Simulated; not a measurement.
All-electron atom: Hf in [Kr] 4d10 4f14 5s2 5p4 5d2 6s2 6p2 (not the ground configuration). Calculated with a radial shooting solver on a logarithmic mesh with Libxc functionals: Dirac Kohn-Sham, PBE, spin-unpolarised, spherical densities, finite nucleus; open shells fill j = l - 1/2 first; Fermi nuclear charge, rms radius 5.347 fm.

Spin-orbit splittings of the eigenvalues, e(l+1/2) - e(l-1/2), with zeta = 2 splitting/(2l+1) and mean radii in bohr:

shell,occ.,splitting (eV),zeta (eV),<r> j=l-1/2,<r> j=l+1/2
2p,6,1192,794.6,0.06612,0.07385
3p,6,255.4,170.3,0.1981,0.2124
3d,10,55.72,22.29,0.1863,0.1908
4p,6,58.39,38.93,0.4747,0.5076
4d,10,10.69,4.277,0.5287,0.5401
4f,14,1.764,0.5040,0.6597,0.6707
5p,4,8.343,5.562,1.234,1.331
5d,2,0.7368,0.2947,1.923,1.983
6p,2,0.7224,0.4816,3.829,4.193

Time and hardware: the run behind this took 0.17 s on one thread (processor not recorded).
